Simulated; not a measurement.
A set of 12 reactions (ligand exchange), with CCSD(T)/CBS values in kJ/mol:

```
                                                                      reaction      ΔE
`[SiH3][SiH2][SiH]1[CH2][AlH]1` + HCl → `Cl[SiH]1[CH2][AlH]1` + `[SiH3][SiH3]`   -72.8
                         `O=CB[SiH2]F` + `O[SiH3]` → `O=CBO[SiH3]` + `F[SiH3]`  -162.5
                     `B[CH2][SnH2][F]` + `C=CCN` → `BNCC=C` + `[CH3][SnH2][F]`  -133.0
             `C[Si](N)(O)[SiH3]` + `O[SiH3]` → `N[Si](O)([SiH3])O[SiH3]` + CH₄  -138.9
    `[CH3][Sn]([CH3])([F])[Cl]` + `C[SeH]` → `C[Se][Sn]([CH3])([F])[Cl]` + CH₄   -96.9
                         `[OH][Ga]([F])[Br]` + HBr → `[F][Ga]([Br])[Br]` + H₂O   -68.3
                                         `BSC#C` + `CNCF` → `BN(C)CF` + `C#CS`   -82.9
                        `[AlH2][SiH3]` + `O[AsH2]` → `O[AsH][SiH3]` + `[AlH3]`   -16.8
            `[NH2][Zr]([OH])([F])[F]` + H₂Se → `[OH][Zr]([F])([F])[SeH]` + NH₃   -42.1
                            `B[CH2][GeH2][Cl]` + H–F → `B[CH2][GeH2][F]` + HCl    18.8
 `[SiH3][SiH2][SiH]1[CH2][AlH]1` + HI → `[SiH3][SiH2]I` + `[CH2]1[AlH][SiH2]1`   -66.1
             `[CH3][Ti]([CH3])([F])[F]` + H–F → `[CH3][Ti]([F])([F])[F]` + CH₄  -202.8
```

Gas-phase electronic energies from the program, PBE0-D4/def2-TZVP geometries. CCSD(T)/CBS is the MP2 limit (def2-TZVPP, def2-QZVPP) plus CCSD(T) − MP2 in def2-TZVPP, frozen cores. This one scheme is used for every species. Functionals use def2-TZVPP. B3LYP here is the variant with VWN-RPA as its local correlation; programs differ in this. Elements past krypton have def2 core potentials. For As, Br, Ga, Ge, I, Se, Sn, Ti, Zr outer-core shells are correlated without core-valence functions, which leaves a few kJ/mol of doubt a bond. Scalar relativity is left out up to krypton. One conformer a species, not always the lowest. Close contacts that the SMILES don't draw, and that count in the energies: B···O 1.95 Å in `O=CB[SiH2]F`.

Give the mean, mean absolute and largest difference (level minus CCSD(T)/CBS, kJ/mol) for: r2SCAN-D4, PBE0-D4, B2PLYP, PBE0, B3LYP, MP2/def2-TZVPP, SCS-MP2/def2-TZVPP, CCSD/def2-TZVPP, CCSD(T)/def2-TZVPP, HF/def2-QZVPP, MP2/def2-QZVPP, SCS-MP2/def2-QZVPP, MP2/CBS(def2), CCSD/CBS(def2). (Best estimate.)

The program gave:
| level | mean | mean absolute | largest |
| --- | --- | --- | --- |
| r2SCAN-D4 | 1.3 | 7.1 | -21.7 |
| PBE0-D4 | 4.1 | 7.0 | 19.2 |
| B2PLYP | -3.3 | 5.1 | -19.4 |
| PBE0 | 4.1 | 7.0 | 19.2 |
| B3LYP | -3.5 | 6.8 | -21.3 |
| MP2/def2-TZVPP | -0.2 | 4.0 | 15.8 |
| SCS-MP2/def2-TZVPP | -2.6 | 4.9 | -10.1 |
| CCSD/def2-TZVPP | -0.9 | 5.4 | -13.7 |
| CCSD(T)/def2-TZVPP | 0.9 | 4.0 | 8.3 |
| HF/def2-QZVPP | -15.6 | 17.3 | -55.5 |
| MP2/def2-QZVPP | -0.9 | 4.4 | 17.1 |
| SCS-MP2/def2-QZVPP | -3.2 | 4.4 | -9.5 |
| MP2/CBS(def2) | -1.1 | 5.4 | 17.9 |
| CCSD/CBS(def2) | -1.8 | 2.9 | -11.6 |

The largest T1 diagnostic in the set is 0.022, for `[CH3][Ti]([F])([F])[F]` (customary mark 0.02).

CCSD(T)/CBS is a level of theory with its own doubt, and the functionals carry their triple-zeta basis error, so these figures describe this set and don't rank the functionals.

Wall-clock times of runs on species here (2 to 15 atoms): PBE0-D4/def2-TZVPP single point (42 runs), 0.15 to 18 s each on 2 to 4 threads, plus one NVIDIA H100 GPU for 3 of the runs; r2SCAN-D4/def2-TZVPP single point (42 runs), 0.45 to 16 s each on 2 to 4 threads, plus one NVIDIA H100 GPU for 3 of the runs; CCSD(T)/def2-QZVPP single point (12 runs), 0.75 s to 2.2 min each on 2 threads, plus one NVIDIA H100 GPU for one of the runs; PBE0-D4/def2-TZVP relaxation (42 runs), 0.65 to 94 s each on 2 to 4 threads, plus one NVIDIA H100 GPU for 5 of the runs; CCSD(T)/def2-TZVPP single point (42 runs), 0.25 s to 10 min each on 2 to 4 threads, plus one NVIDIA H100 GPU for 5 of the runs; PBE0-D4/def2-TZVP vibrational analysis (33 runs), 0.8 s to 11 min each on 2 to 4 threads. They ran on various AMD EPYC, Arm Neoverse and Intel Xeon processors (where recorded). Some hosts and some GPUs were shared with other jobs. The program was a development build.
